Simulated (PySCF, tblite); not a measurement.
Isomers of C3H13NO2Si3, one GFN2-xTB conformer each. Single-point energies are computed at PBE0/pcSseg-1 (PySCF, gas phase, no added dispersion term), electronic only.

Question: Rank them by PBE0/pcSseg-1 energy, lowest first (kcal/mol).
A. `[CH2:1]=[C:2]([O:3][SiH3:4])[Si@@H:5]([OH:6])[SiH2:7][NH:8][CH3:9]` with C1–C2–O3–Si4 1°, C1–C2–Si5–O6 121°, C2–Si5–O6–H 58°, C2–Si5–Si7–N8 -30°, Si5–Si7–N8–C9 176°
B. `[CH3:1][Si@:2]1([CH2:3][NH:4][SiH3:5])[CH2:6][O:7][SiH2:8][O:9]1` with C1–Si2–C3–N4 176°, Si2–C3–N4–Si5 157°
C. `[CH3:1][O:2][CH2:3][C:4](=[O:5])[SiH2:6][N:7]([SiH3:8])[SiH3:9]` with C1–O2–C3–C4 -89°, O2–C3–C4–O5 162°, C3–C4–Si6–N7 -175°, C4–Si6–N7–Si8 10°

Answer: B (0.0), A (54.9), C (72.8).

As drawn, the lowest has an N–H bond and an Si–O bond, which the highest lacks; the highest has a C=O bond, which the lowest lacks. GFN2-xTB itself gives, in the same order: 0.0, 43.4, 69.4. Both levels put the same isomer lowest; measured from each level's own lowest isomer, the values differ by up to 11.5 kcal/mol (C=C(O[SiH3])[Si@@H](O)[SiH2]NC: 43.4 against 54.9).

Q: Which frontier levels, dipoles and rotational constants go with these structures?

A: 
```tsv
SMILES	HOMO (eV, PBE0/pcSseg-1)	LUMO (eV)	dipole (D)	A, B, C (MHz)
C[Si@]1(CN[SiH3])CO[SiH2]O1	-6.64	0.34	1.60	1395, 632.8, 520.2
C=C(O[SiH3])[Si@@H](O)[SiH2]NC	-6.54	-0.57	2.73	1021, 724.5, 505.6
COCC(=O)[SiH2]N([SiH3])[SiH3]	-7.04	-1.63	2.78	1694, 573.9, 456.5
```

Q: What happens when harmonic zero-point energies from GFN2-xTB frequencies are added?

A: 
```csv
SMILES,ZPE (kcal/mol),electronic (kcal/mol),with ZPE (kcal/mol)
C[Si@]1(CN[SiH3])CO[SiH2]O1,98.8,0.0,0.0
C=C(O[SiH3])[Si@@H](O)[SiH2]NC,95.2,54.9,51.3
COCC(=O)[SiH2]N([SiH3])[SiH3],93.3,72.8,67.3
```

The zero-point energies span 5.5 kcal/mol. The order is unchanged.

Wall times with 22 atoms in the input: PBE0/pcSseg-1 NMR shielding in PySCF (3 runs), 99 s to 3.6 min each. They ran on one thread of Arm Neoverse N1 or Intel Xeon at 2.5 GHz. Each time covers all that its run computed. The hosts were shared with other jobs.
